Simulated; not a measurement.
Program: an electronic-structure code. Geometries: PBE0-D4/def2-TZVP. ΔE: electronic, gas phase. CCSD(T)/CBS adds triple-zeta CCSD(T) − MP2 to the extrapolated MP2 energy (def2 sets, frozen cores). This one scheme is used for every species. Double bonds are as drawn, so ΔE can hold a change between cis and trans. Functionals use def2-TZVPP. B3LYP here is the variant with VWN-RPA as its local correlation; programs differ in this. For Ge outer-core shells are correlated without core-valence functions, which leaves a few kJ/mol of doubt a bond. Scalar relativity is left out up to krypton. Each species was taken in one conformer, which may not be the lowest.

Consider the substitution at a C–B bond: `OB/C=[N]/[GeH3]` + `BN` → `BN/C=[N]/[GeH3]` + `BO`.

`OB/C=[N]/[GeH3]`:

```xyz
11

O    -2.085    1.937    0.646
B    -0.977    1.275    1.044
C    -0.340    0.269    0.013
N     0.705   -0.383    0.330
Ge    1.458   -1.573   -0.894
H    -2.434    2.537    1.309
H    -0.499    1.441    2.130
H    -0.828    0.156   -0.976
H     0.635   -1.586   -2.203
H     2.898   -1.111   -1.159
H     1.467   -2.962   -0.240
```

`BN`:

Z-matrix (Å, degrees):
```
B
N 1 1.385
H 1 1.197 2 119.0
H 1 1.197 2 119.0 3 -180.0
H 2 1.006 1 123.2 3 -0.0
H 2 1.006 1 123.2 3 180.0
```

`BN/C=[N]/[GeH3]`:

Z-matrix (Å, degrees):
```
Ge
N 1 1.844
H 1 1.548 2 110.1
H 1 1.535 2 108.1 3 120.5
H 1 1.535 2 108.1 3 -120.5
C 2 1.257 1 119.7 3 -0.2
N 6 1.396 2 123.6 1 180.0
H 6 1.102 2 124.7 1 -0.0
B 7 1.407 6 128.1 2 -0.3
H 7 1.009 6 113.0 2 179.8
H 9 1.188 7 120.0 6 -0.0
H 9 1.195 7 116.8 6 -180.0
```

`BO`:

Cartesian coordinates in Å:
```
B 0.050 -0.210 0.362
O -0.083 0.875 -0.428
H 0.181 -0.011 1.534
H 0.036 -1.315 -0.109
H -0.184 0.661 -1.359
```

Question: Is it downhill or uphill in electronic energy at CCSD(T)/CBS, and by how much? (Best estimate.)

Answer: Computed: Uphill: ΔE = +23.0 kJ/mol.

Question: What do these levels give: B3LYP-D4, ωB97X-V, ωB97M-V, SCS-MP2/def2-TZVPP, MP2/def2-QZVPP, MP2/CBS(def2)? (Estimate.)

Answer: the program gave: B3LYP-D4 18.0, ωB97X-V 16.5, ωB97M-V 20.5, SCS-MP2/def2-TZVPP 18.1, MP2/def2-QZVPP 17.6, MP2/CBS(def2) 18.2 kJ/mol.

Largest T1 diagnostic among the species: 0.014.

In def2-TZVPP, CCSD(T) changes the Hartree–Fock value by +8.4 kJ/mol (the triples alone add −0.1 kJ/mol) and MP2 changes it by +3.6 kJ/mol.

Wall times of runs on species here (5 to 12 atoms): PBE0-D4/def2-TZVPP single point (4 runs), 0.65 to 13 s each on 2 to 4 threads; B3LYP-D4/def2-TZVPP single point (4 runs), 0.8 to 19 s each on 2 to 4 threads; wB97M-V/def2-TZVPP single point (4 runs), 2.2 to 34 s each on 2 to 4 threads; PBE0-D4/def2-TZVP vibrational analysis (3 runs), 9 s to 11 min each on 2 to 4 threads; CCSD(T)/def2-QZVPP single point (2 runs), 18 to 37 s each on 2 threads; CCSD(T)/def2-TZVPP single point (4 runs), 2.1 s to 9.4 min each on 2 to 4 threads. They ran on Arm Neoverse V1 or Intel Xeon Platinum 8488C (where recorded). Some hosts were shared with other jobs. The program was a development build.
